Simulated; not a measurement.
Q: The mean radii <r> (bohr) of the occupied orbitals of an atom or ion are listed with their occupations. Calculated with a radial shooting solver on a logarithmic mesh with Libxc functionals: scalar-relativistic Kohn-Sham, LDA (Slater exchange, VWN5 correlation), spin-polarised, spherical densities, finite nucleus; Fermi nuclear charge, rms radius of each element as measured or else 0.836 A^(1/3) + 0.57 fm.

orbital  occ.      <r>
1s up       1  0.01505
1s down     1  0.01505
2s up       1  0.06321
2s down     1  0.06320
2p up       3  0.05790
2p down     3  0.05790
3s up       1   0.1608
3s down     1   0.1607
3p up       3   0.1626
3p down     3   0.1625
3d up       5   0.1467
3d down     5   0.1466
4s up       1   0.3190
4s down     1   0.3189
4p up       3   0.3301

Name the element and its charge. Open shells, if any, are filled with parallel spins first.

A: Z = 86, radon, charge +53: Rn53+ in [Ar] 3d10 4s2 4p3. The 1s radius gives Z: for a bare nucleus <r> = (2 gamma + 1)/(2Z) with gamma = sqrt(1 - (Z/c)^2), 0.01487 bohr for Z = 86, and screening makes it slightly larger (0.01505 here). The occupations add up to 33, and the charge is Z minus that.

The run behind this took 0.18 s of wall time on one thread (processor not recorded).
